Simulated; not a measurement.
Gas-phase electronic energies from the program, PBE0-D4/def2-TZVP geometries. CBS: MP2 limit from def2 TZ/QZ plus the TZ coupled-cluster correction, frozen cores. DFT in def2-TZVPP. For Ga outer-core shells are correlated without core-valence functions, which leaves a few kJ/mol of doubt a bond. Scalar relativity is left out up to krypton. Each species was taken in one conformer, which may not be the lowest.

Reaction (cleavage of the Si–Ga bond): `[CH3][Ga]([F])[SiH3]` + `[SiH3]C#CS` → `[SiH3]C#CS[SiH3]` + `[CH3][GaH][F]`

```
             level  ΔE (kJ/mol)
              PBE0        -33.3
     HF/def2-TZVPP        -45.5
SCS-MP2/def2-TZVPP        -47.7
     MP2/CBS(def2)        -51.4
```

(1) What does CCSD(T)/CBS give? (Best estimate.)

Largest T1 diagnostic among the species: 0.014.

Answers

(1) The program gave: -40.0 kJ/mol. The listed levels differ from it by 6.7, -5.5, -7.7, -11.4 kJ/mol.

From PBE to PBE0 (25 % exact exchange), in def2-TZVPP and without D4, ΔE moves by −4.7 kJ/mol. The D4 term adds −4.4 kJ/mol with B3LYP and −2.3 kJ/mol with PBE0; it sums over pairs of atoms, weighted by their polarisabilities, and B3LYP, whose exchange is more repulsive, gets the larger term.

B3LYP here is the variant with VWN-RPA as its local correlation; programs differ in this.

CCSD(T)/CBS has its own doubt, a few kJ/mol and more with outer-core shells, so smaller differences from it don't rank the levels.

Wall-clock times of runs on species here (7 to 11 atoms): PBE0-D4/def2-TZVPP single point (4 runs), 1.3 to 3.7 s each; PBE0-D4/def2-TZVP relaxation (4 runs), 7.5 to 37 s each; PBE0-D4/def2-TZVP vibrational analysis (3 runs), 39 s to 2.2 min each; CCSD(T)/def2-TZVPP single point (4 runs), 16 s to 2.6 min each. They ran on 4 threads of Arm Neoverse V2 (where recorded). Some hosts were shared, and the program was a development build.
